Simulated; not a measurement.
Results of a calculation; reference values are marked as such.
Species: the americium ion Am89+. Configuration: [He] 2s2 2p2.

Level of theory: scalar-relativistic Kohn-Sham, r2SCAN, spin-polarised, spherical densities, finite nucleus; open shells are filled with parallel spins first (spin-orbit coupling, left out, can overturn this in heavy ions); meta-GGA in the generalised Kohn-Sham scheme; Fermi nuclear charge, rms radius 5.9048 fm (a radial shooting solver on a logarithmic mesh with Libxc functionals).

Energy parts (eV):
part                      energy
total                 -414681.20
kinetic                546185.80
electron-nucleus      -970684.35
Hartree                 13295.33
exchange-correlation    -3477.98

Orbitals (lengths in bohr, moments of r in powers of bohr; <r^-3> diverges for s and p1/2; r(max) is where P^2 peaks):
orbital,occ.,eigenvalue (eV),<1/r>,<r^-3>,r(max),<r^2>
1s up,1,-137205.2,130.2,-,0.007653,0.0002377
1s down,1,-137130.8,130.3,-,0.007651,0.0002373
2s up,1,-34182.56,31.66,-,0.04517,0.003353
2s down,1,-34055.88,31.58,-,0.04521,0.003363
2p up,2,-30037.24,25.99,58950,0.03859,0.002976
2p down,0,-29893.08,25.95,58750,0.03867,0.002990
3s up,0,-14247.42,12.85,-,0.1209,0.01844
3s down,0,-14159.13,12.93,-,0.1205,0.01834
3p up,0,-13037.42,11.23,18340,0.1214,0.01888
3p down,0,-12939.52,11.30,18620,0.1209,0.01877

The highest occupied level is 2p up at -30037 eV. For comparison, the ionisation energy in NIST's Atomic Spectra Database is 33700 eV (theoretical). In exact Kohn-Sham theory the highest level is minus the ionisation energy; the functional's error, spin-orbit coupling or QED terms that a run lacks, the filling of open shells and the uncertainty of a tabulated value can all part the two. The density falls to 0.001 e/bohr^3 at r = 0.23 bohr.

Timing: the run behind this took 0.08 s (wall time) on one thread (processor not recorded).
